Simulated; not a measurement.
Isomers of CH8O2Si2, relaxed with PBE0-D4/def2-TZVP; electronic energies, one conformer each and not always the lowest. Functionals use def2-TZVPP; CBS adds triple-zeta CCSD(T) − MP2 to the MP2 limit of def2-TZVPP and def2-QZVPP.

Problem. Order them by energy at frozen-core CCSD(T)/CBS, lowest first. (Best estimate.)
A. `C[SiH](O)O[SiH3]`
B. `C[SiH](O)[SiH2]O`
C. `CO[SiH](O)[SiH3]`

Solution. A (0.0 kJ/mol), B (149.6 kJ/mol), C (221.8 kJ/mol).

Problem. How do MP2/CBS(def2), HF/CBS(def2), ωB97M-V, PBE0-D4 place them (kJ/mol, against `C[SiH](O)O[SiH3]`)? (An estimate is asked.)

Solution. The program gave:
| isomer | MP2/CBS(def2) | HF/CBS(def2) | ωB97M-V | PBE0-D4 |
| --- | --- | --- | --- | --- |
| `C[SiH](O)[SiH2]O` | 155.6 | 180.2 | 151.0 | 131.4 |
| `CO[SiH](O)[SiH3]` | 235.7 | 236.2 | 222.0 | 202.3 |

Wall times of runs on species here: CCSD(T)/def2-TZVPP single point (3 runs), 6.5 s to 5.9 min each. They ran on 2 to 4 threads of AMD EPYC 7R13 or Arm Neoverse V2 (where recorded), plus one NVIDIA H100 GPU for one of the runs. Some shared hosts and GPUs; development build.
